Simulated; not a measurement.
Charge is removed step by step from the 3d down level of the copper ion Cu2+, starting from [Ar] 3d(up 5, down 4). Code: a radial shooting solver on a logarithmic mesh with Libxc functionals. Model: scalar-relativistic Kohn-Sham, PBEsol, spin-polarised, spherical densities, finite nucleus; Fermi nuclear charge, rms radius 3.8823 fm. At the starting occupation the eigenvalue is -29.057 eV. Estimate the energy to remove one whole electron from this level, the eigenvalue at the end, and how far E(n) bends from a straight line.

Answer. Delta-SCF 38.101 eV; final eigenvalue -47.616 eV; the deviation from the straight line is -2.321 eV at 0.5 electron removed, the largest on the grid computed. Slater's transition state (half an electron removed) gives 37.987 eV. Integrating minus the eigenvalue over the occupation (Janak's theorem) gives 38.103 eV. In this scalar-relativistic scheme the density is built from large components alone, so the theorem holds only approximately. The mean slope of the eigenvalue, de/dn, is 18.6 eV per electron. Ionisation energy of Cu2+ in the NIST Atomic Spectra Database: 36.84 eV (measured).

Cost: 11 timed runs behind this needed 0.12 to 0.13 s of wall time each (median 0.13 s), on one thread (processor not recorded).
